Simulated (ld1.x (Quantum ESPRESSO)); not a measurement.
LDA (PZ) TM dataset for Th (Z = 90), fully relativistic all-electron reference.

ld1.x (Quantum ESPRESSO) 7.5 was run on this input:

```
&input
   title='Th', zed=90., rel=2, dft='PZ', iswitch=3,
   config='[Rn] 5f0 6d2.5 7s1.5 7p0', rel_dist='average',
   nld=7, rlderiv=3.00, eminld=-5.0, emaxld=5.0, deld=0.02
 /
 &inputp
   pseudotype=2, tm=.true., lloc=2,
   nlcc=.true., new_core_ps=.true., rcore=0.95,
   file_pseudopw='Th.UPF', file_wfcaegen='ae.wfc', file_wfcncgen='nc.wfc', file_beta='beta', file_chi='chi'
 /
4
6S  1  0   2.00   0.00  1.95  1.95  0.0
6P  2  1   6.00   0.00  2.45  2.45  0.0
5F  4  3   0.00   0.00  2.00  2.00  0.0
6D  3  2   2.50   0.00  2.75  2.75  0.0
 &test
   configts(1)='5f0 6s2 6p6 6d2.5 7s1.5 7p0'
 /
```

Command:

```bash
ld1.x < Th.in > Th.out
```

Output (shortened: banner, matrices, multipoles, cross overlaps and the repeated all-electron block are left out):

```
Program LD1 v.7.5
 classical turning point too close to mesh           7           0          -1
 classical turning point too close to mesh           7           1           1
 classical turning point too close to mesh           7           1          -2
 state nlj           5           3   3.5000000000000000       not converged
     --------------------------- All-electron run ----------------------------

     Th
     dirac relativistic calculation

     atomic number is 90.00
     dft =PZ   lsd =0 sic =0 latt =0  beta=0.20 tr2=1.0E-14
     Exchange-correlation= PZ
                           (   1   1   0   0   0   0   0)
     mesh =1289 r(mesh) =  99.50325 a.u. xmin = -7.00 dx = 0.01250
     1 Ry =  13.60569312 eV, c = 137.03599908

     n l j   nl                  e(Ry)          e(Ha)          e(eV)
     Spin orbit split results
     1 0 0.5 1S 1( 2.00)     -8065.3391     -4032.6696   -109734.5289
     2 0 0.5 2S 1( 2.00)     -1493.9775      -746.9887    -20326.5994
     2 1 0.5 2P 1( 2.00)     -1439.6534      -719.8267    -19587.4828
     2 1 1.5 2P 1( 4.00)     -1187.4555      -593.7278    -16156.1551
     3 0 0.5 3S 1( 2.00)      -374.2835      -187.1418     -5092.3866
     3 1 0.5 3P 1( 2.00)      -349.6176      -174.8088     -4756.7903
     3 1 1.5 3P 1( 4.00)      -291.8617      -145.9309     -3970.9808
     4 0 0.5 4S 1( 2.00)       -93.9838       -46.9919     -1278.7152
     4 1 0.5 4P 1( 2.00)       -82.9638       -41.4819     -1128.7802
     4 1 1.5 4P 1( 4.00)       -68.0587       -34.0294      -925.9860
     3 2 1.5 3D 1( 4.00)      -252.4568      -126.2284     -3434.8501
     3 2 2.5 3D 1( 6.00)      -240.6030      -120.3015     -3273.5712
     5 0 0.5 5S 1( 2.00)       -20.6880       -10.3440      -281.4740
     5 1 0.5 5P 1( 2.00)       -16.4857        -8.2429      -224.2996
     5 1 1.5 5P 1( 4.00)       -13.0479        -6.5240      -177.5262
     4 2 1.5 4D 1( 4.00)       -50.4047       -25.2023      -685.7902
     4 2 2.5 4D 1( 6.00)       -47.6489       -23.8244      -648.2961
     6 0 0.5 6S 1( 2.00)        -3.3354        -1.6677       -45.3809
     5 2 1.5 5D 1( 4.00)        -6.9111        -3.4555       -94.0301
     5 2 2.5 5D 1( 6.00)        -6.4063        -3.2032       -87.1623
     4 3 2.5 4F 1( 6.00)       -24.4682       -12.2341      -332.9067
     4 3 3.5 4F 1( 8.00)       -23.7655       -11.8828      -323.3466
     6 1 0.5 6P 1( 2.00)        -2.1227        -1.0614       -28.8813
     6 1 1.5 6P 1( 4.00)        -1.5418        -0.7709       -20.9771
     5 3 2.5 5F 1( 0.00)        -0.2749        -0.1375        -3.7403
     5 3 3.5 5F 1( 0.00)        -0.2272        -0.1136        -3.0907
     6 2 1.5 6D 1( 1.00)        -0.2377        -0.1189        -3.2341
     6 2 2.5 6D 1( 1.50)        -0.2007        -0.1003        -2.7306
     7 0 0.5 7S 1( 1.50)        -0.3229        -0.1614        -4.3928
     7 1 0.5 7P 1( 0.00)        -0.1262        -0.0631        -1.7166
     7 1 1.5 7P 1( 0.00)        -0.0826        -0.0413        -1.1240
     Averaged results
     1 0     1S 1( 2.00)     -8065.3391     -4032.6696   -109734.5289
     2 0     2S 1( 2.00)     -1493.9775      -746.9887    -20326.5994
     2 1     2P 1( 6.00)     -1271.5215      -635.7607    -17299.9310
     3 0     3S 1( 2.00)      -374.2835      -187.1418     -5092.3866
     3 1     3P 1( 6.00)      -311.1137      -155.5568     -4232.9173
     4 0     4S 1( 2.00)       -93.9838       -46.9919     -1278.7152
     4 1     4P 1( 6.00)       -73.0271       -36.5135      -993.5840
     3 2     3D 1(10.00)      -245.3446      -122.6723     -3338.0828
     5 0     5S 1( 2.00)       -20.6880       -10.3440      -281.4740
     5 1     5P 1( 6.00)       -14.1939        -7.0969      -193.1174
     4 2     4D 1(10.00)       -48.7512       -24.3756      -663.2937
     6 0     6S 1( 2.00)        -3.3354        -1.6677       -45.3809
     5 2     5D 1(10.00)        -6.6082        -3.3041       -89.9094
     4 3     4F 1(14.00)       -24.0667       -12.0333      -327.4438
     6 1     6P 1( 6.00)        -1.7354        -0.8677       -23.6118
     5 3     5F 1( 0.00)        -0.2476        -0.1238        -3.3691
     6 2     6D 1( 2.50)        -0.2155        -0.1078        -2.9320
     7 0     7S 1( 1.50)        -0.3229        -0.1614        -4.3928
     7 1     7P 1( 0.00)        -0.0971        -0.0486        -1.3215

     final scf error:  5.7E-15 reached in  33 iterations

     Etot =  -53046.059679 Ry,  -26523.029839 Ha, -721728.409376 eV

     Ekin =   64324.237661 Ry,   32162.118831 Ha,  875175.837987 eV
     Encl = -136339.266532 Ry,  -68169.633266 Ha,-1854990.221051 eV
     Eh   =   19860.941227 Ry,    9930.470614 Ha,  270221.871472 eV
     Exc  =    -891.972035 Ry,    -445.986018 Ha,  -12135.897785 eV

     normalization and overlap integrals

     s(1S/1S) =  1.000000  <r> =   0.0141  <r2> =    0.0003  r(max) =   0.0084
     s(2S/2S) =  1.000000  <r> =   0.0584  <r2> =    0.0041  r(max) =   0.0498
     s(2P/2P) =  1.000000  <r> =   0.0475  <r2> =    0.0029  r(max) =   0.0364
     s(2P/2P) =  1.000000  <r> =   0.0574  <r2> =    0.0040  r(max) =   0.0445
     s(3S/3S) =  1.000000  <r> =   0.1521  <r2> =    0.0266  r(max) =   0.1423
     s(3P/3P) =  1.000000  <r> =   0.1431  <r2> =    0.0240  r(max) =   0.1320
     s(3P/3P) =  1.000000  <r> =   0.1611  <r2> =    0.0302  r(max) =   0.1477
     s(4S/4S) =  1.000000  <r> =   0.3317  <r2> =    0.1243  r(max) =   0.3167
     s(4P/4P) =  1.000000  <r> =   0.3304  <r2> =    0.1244  r(max) =   0.3128
     s(4P/4P) =  1.000000  <r> =   0.3667  <r2> =    0.1527  r(max) =   0.3457
     s(3D/3D) =  1.000000  <r> =   0.1390  <r2> =    0.0227  r(max) =   0.1151
     s(3D/3D) =  1.000000  <r> =   0.1444  <r2> =    0.0243  r(max) =   0.1195
     s(5S/5S) =  1.000000  <r> =   0.6976  <r2> =    0.5442  r(max) =   0.6621
     s(5P/5P) =  1.000000  <r> =   0.7282  <r2> =    0.5957  r(max) =   0.6789
     s(5P/5P) =  1.000000  <r> =   0.8080  <r2> =    0.7329  r(max) =   0.7503
     s(4D/4D) =  1.000000  <r> =   0.3645  <r2> =    0.1532  r(max) =   0.3329
     s(4D/4D) =  1.000000  <r> =   0.3755  <r2> =    0.1623  r(max) =   0.3457
     s(6S/6S) =  1.000000  <r> =   1.5360  <r2> =    2.6345  r(max) =   1.4193
     s(5D/5D) =  1.000000  <r> =   0.9139  <r2> =    0.9489  r(max) =   0.8189
     s(5D/5D) =  1.000000  <r> =   0.9425  <r2> =    1.0093  r(max) =   0.8502
     s(4F/4F) =  1.000000  <r> =   0.3677  <r2> =    0.1589  r(max) =   0.2938
     s(4F/4F) =  1.000000  <r> =   0.3732  <r2> =    0.1636  r(max) =   0.2975
     s(6P/6P) =  1.000000  <r> =   1.7195  <r2> =    3.3225  r(max) =   1.5491
     s(6P/6P) =  1.000000  <r> =   1.9512  <r2> =    4.2867  r(max) =   1.7336
     s(5F/5F) =  1.000000  <r> =   1.5947  <r2> =    3.2023  r(max) =   1.1476
     s(5F/5F) =  1.000000  <r> =   1.6476  <r2> =    3.4467  r(max) =   1.1621
     s(6D/6D) =  1.000000  <r> =   3.1055  <r2> =   11.4065  r(max) =   2.3993
     s(6D/6D) =  1.000000  <r> =   3.2905  <r2> =   12.8527  r(max) =   2.5223
     s(7S/7S) =  1.000000  <r> =   4.0913  <r2> =   18.8896  r(max) =   3.5349
     s(7P/7P) =  1.000000  <r> =   5.3467  <r2> =   32.6571  r(max) =   4.4825
     s(7P/7P) =  1.000000  <r> =   6.2100  <r2> =   44.1306  r(max) =   5.2080

     ------------------------ End of All-electron run ------------------------

     --------------------- Generating NC pseudopotential ---------------------

      Generating local pot.: lloc=2, j= 1.50, matching radius rcloc =   2.7500

      Generating local pot.: lloc=2, j= 2.50, matching radius rcloc =   2.7500

      Computing core charge for nlcc:

       r > 0.95 : true rho core
      Core charge pseudized with two Bessel functions
      Integrated core pseudo-charge :  31.05

     Fully relativistic calculation: |psi|^2

     Wfc 6S LC norm =  0.99973040 SC norm =  0.00026941 missing  0.00000019

     Wfc 6P LC norm =  0.99978478 SC norm =  0.00021501 missing  0.00000021

     Wfc 6P LC norm =  0.99983148 SC norm =  0.00016708 missing  0.00000144

     Wfc 5F LC norm =  0.99975044 SC norm =  0.00024955 missing  0.00000001

     Wfc 5F LC norm =  0.99976255 SC norm =  0.00023558 missing  0.00000187

      Wfc   6S  rcut= 1.964  Using Troullier-Martins method

      Wfc   6P  rcut= 2.460  Using Troullier-Martins method

      Wfc   6P  rcut= 2.460  Using Troullier-Martins method

      Wfc   5F  rcut= 2.014  Using Troullier-Martins method

      Wfc   5F  rcut= 2.014  Using Troullier-Martins method

     ------------------- End of pseudopotential generation -------------------

 classical turning point too close to mesh           7           0          -1
 classical turning point too close to mesh           7           1           1
 classical turning point too close to mesh           7           1          -2
 state nlj           5           3   3.5000000000000000       not converged
     Computing logarithmic derivative in   2.98608

       Warning: n=1, l=0 expected 0 nodes, found 1
       Setting wfc to zero for this iteration
       (This warning will only be printed once per wavefunction)

     Computing logarithmic derivative in   2.98608
     Computing the partial wave expansion
     R is outside the sphere for l=    0 j= 0.50
     R is outside the sphere for l=    1 j= 0.50
     R is outside the sphere for l=    1 j= 1.50
       no projector for channel:   2
       no projector for channel:   2
     R is outside the sphere for l=    3 j= 2.50
     R is outside the sphere for l=    3 j= 3.50

     ---------------------- Testing the pseudopotential ----------------------

     Th
     dirac relativistic calculation

     atomic number is 90.00   valence charge is 12.00
     dft =PZ   lsd =0 sic =0 latt =0  beta=0.20 tr2=1.0E-14
     mesh =1289 r(mesh) =  99.50325 xmin = -7.00 dx = 0.01250

     n l  j  nl             e AE (Ry)       e PS (Ry)    De AE-PS (Ry)
     4 3 2.5 5F   1( 0.00)       -0.27491       -0.27489       -0.00001
     4 3 3.5 5F   1( 0.00)       -0.22716       -0.22717        0.00000
     1 0 0.5 6S   1( 2.00)       -3.33544       -3.33544        0.00001
     2 1 0.5 6P   1( 2.00)       -2.12274       -2.12274        0.00000
     2 1 1.5 6P   1( 4.00)       -1.54179       -1.54179        0.00000
     3 2 1.5 6D   1( 1.00)       -0.23770       -0.21464       -0.02306  !
     3 2 2.5 6D   1( 1.50)       -0.20070       -0.21464        0.01394  !
     2 0 0.5 7S   1( 1.50)       -0.32286       -0.35997        0.03711  !
     3 1 0.5 7P   1( 0.00)       -0.12617       -0.12739        0.00123
     3 1 1.5 7P   1( 0.00)       -0.08261       -0.08491        0.00230

     eps = 8.3E-15  iter = 16

     Etot =  -53046.059679 Ry,  -26523.029839 Ha, -721728.409376 eV
     Etotps =  -158.241532 Ry,     -79.120766 Ha,   -2152.985723 eV

     Ekin =      16.245064 Ry,       8.122532 Ha,     221.025352 eV
     Encl =    -127.853341 Ry,     -63.926670 Ha,   -1739.533319 eV
     Ehrt =      57.215240 Ry,      28.607620 Ha,     778.452993 eV
     Ecxc =     -97.149240 Ry,     -48.574620 Ha,   -1321.782743 eV
     (Ecc =     -84.603836 Ry,     -42.301918 Ha,   -1151.093823 eV)
     Epseu=      -6.699255 Ry,      -3.349627 Ha,     -91.148006 eV

     ---------------------- End of pseudopotential test ----------------------
```

A Bessel basis up to 400 Ry misses an occupied level by 0.03 Ry, so cutoffs and ghosts were not judged. The potential misses its own reference levels by up to 0.5 eV. ld1.x takes every shell without a wave as core, so the model core holds the 7s electrons as well and exchange and correlation see them twice. This cancels in the reference configuration, but the file is broken for other ones, and its errors say nothing about a proper core correction.

Generation and configuration tests took about 3.7 s on one core of a shared server CPU.
